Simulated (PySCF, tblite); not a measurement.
Isomers of C4H4F3P. Computed with GFN2-xTB (tblite): harmonic, unscaled wavenumbers at the GFN2-xTB geometry, gas phase. Errors from tens to a few hundred cm⁻¹ against measured bands are possible. One conformer each.

Electronic energies: PBE0/pcSseg-1 single points on the GFN2-xTB geometries (PySCF, gas phase).

```tsv
SMILES	electronic energy, lowest = 0 (kJ/mol)
CP1C=C1C(F)(F)F	87.1
FC(F)=C(F)P1CC1	112.1
C/C=P\C(F)=C(F)F	134.6
FC(F)(F)CCC#P	0.0
C=C/P=C\C(F)(F)F	69.3
```

Q: How do GFN2-xTB zero-point energies change the relative energies?

A: 
```csv
SMILES,ZPE (kJ/mol),of it from modes above 1550 cm⁻¹,electronic (kJ/mol),"with ZPE, lowest = 0 (kJ/mol)",lowest mode (cm⁻¹),rings
FC(F)(F)CCC#P,194.6,81.4,0.0,0.0,49,0
C=C/P=C\C(F)(F)F,185.9,83.6,69.3,60.7,40,0
CP1C=C1C(F)(F)F,184.1,83.5,87.1,76.6,14,1
FC(F)=C(F)P1CC1,189.3,83.8,112.1,106.8,37,1
C/C=P\C(F)=C(F)F,187.8,82.5,134.6,127.8,25,0
```

The zero-point energies span 10.5 kJ/mol, from `CP1C=C1C(F)(F)F` to `FC(F)(F)CCC#P`. The order is unchanged.

Q: And how do the electronic energies of GFN2-xTB itself compare?

A: `FC(F)(F)CCC#P` 0.0; `C=C/P=C\C(F)(F)F` 52.7; `CP1C=C1C(F)(F)F` 91.3; `FC(F)=C(F)P1CC1` 52.1; `C/C=P\C(F)=C(F)F` 79.0 kJ/mol, lowest = 0. Against the energies above, taken from the same isomer `FC(F)(F)CCC#P`, the largest difference is 60.0 kJ/mol.

Q: What do entropy and thermal enthalpy add at 298.15 K and 1 bar (rigid rotor, harmonic oscillator, one conformer each)?

A: 
```tsv
SMILES	point group	symmetry number	S (J/(mol K))	H − H(0) (kJ/mol)	ZPE + H − H(0) − TS (kJ/mol)
FC(F)(F)CCC#P	Cs	1	389.9	24.56	102.9
C=C/P=C\C(F)(F)F	C1	1	392.7	25.62	94.5
FC(F)=C(F)P1CC1	Cs	1	385.7	24.81	99.1
```

Not tabulated: `CP1C=C1C(F)(F)F` (lowest mode only 14 cm⁻¹); `C/C=P\C(F)=C(F)F` (lowest mode only 25 cm⁻¹).

Wall-clock times with 12 atoms in the input, where recorded: PBE0/pcSseg-1 NMR shielding in PySCF (5 runs), 18 to 88 s each. They ran on one thread of Arm Neoverse N1 or Arm Neoverse V1 (where recorded). The times give a sense of scale. Some hosts were shared with other jobs.
